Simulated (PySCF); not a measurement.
Screening by computed properties: pick the candidate that meets the target.

Species are written as SMILES; each is one conformer at its optimised geometry, gas phase, non-relativistic unless stated. Electronic properties by PySCF.

The conformers computed, where there is a choice (atom-mapped SMILES and torsion angles):
- `[CH3:1][CH:2]([CH3:3])[SiH2:4][CH2:5][F:6]`: C1–C2–Si4–C5 61°, C2–Si4–C5–F6 -60°
- `[CH3:1][Si:2]([CH3:3])([CH3:4])[CH2:5][F:6]`: C1–Si2–C5–F6 179°

Task: Wanted: dipole moment between 1 D and 1.7 D (wB97X-D/def2-SVPD) and smallest rotational constant below 3 GHz (PBE0-D3(BJ)/def2-SVP), at PBE0-D3(BJ)/def2-SVP geometries. Which candidate meets both?
A. `BC(C)C`
B. `C[N+]#[C-]->[Cu][O]C`
C. `C[Si](C)(CF)C`
D. `CC(C)[SiH2]CF`

Result: D. Computed values:
```csv
species,dipole moment,smallest rotational constant
BC(C)C,0.66 D,4.405 GHz
CC(C)[SiH2]CF,1.49 D,1.319 GHz
C[Si](C)(CF)C,1.92 D,1.864 GHz
C[N+]#[C-]->[Cu][O]C,9.08 D,0.820 GHz
```

Task: Wanted: lowest triplet excitation (Tamm–Dancoff) between 4.5 eV and 7 eV (TDA wB97X-D/def2-SVPD) and lowest singlet excitation below 6 eV (TDDFT wB97X-D/def2-SVPD), at PBE0-D3(BJ)/def2-SVP geometries. Which candidate meets both?
A. `BC(C)C`
B. `C[CH2][Al]([Cl])[Cl]`
C. `C[N+]#[C-]->[Cu][O]C`
D. `CC(C)[SiH2]CF`

Result: A. Computed values:
```
             species  lowest triplet excitation (Tamm–Dancoff)  lowest singlet excitation
C[N+]#[C-]->[Cu][O]C                                   3.80 eV                    3.96 eV
              BC(C)C                                   5.22 eV                    5.74 eV
C[CH2][Al]([Cl])[Cl]                                   5.84 eV                    6.23 eV
       CC(C)[SiH2]CF                                   7.38 eV                    7.82 eV
```

Wall time of the runs: PBE0-D3(BJ)/def2-SVP geometry optimisation (4 runs, 12 to 17 atoms), 20 s to 2.8 min each; TDDFT wB97X-D/def2-SVPD (5 runs, 10 to 17 atoms), 22 s to 2.7 min each. They ran on one thread of AMD EPYC or Arm Neoverse V2 (where recorded). The times give a sense of scale, and aren't a controlled comparison. Some hosts were shared, so the times are rough.
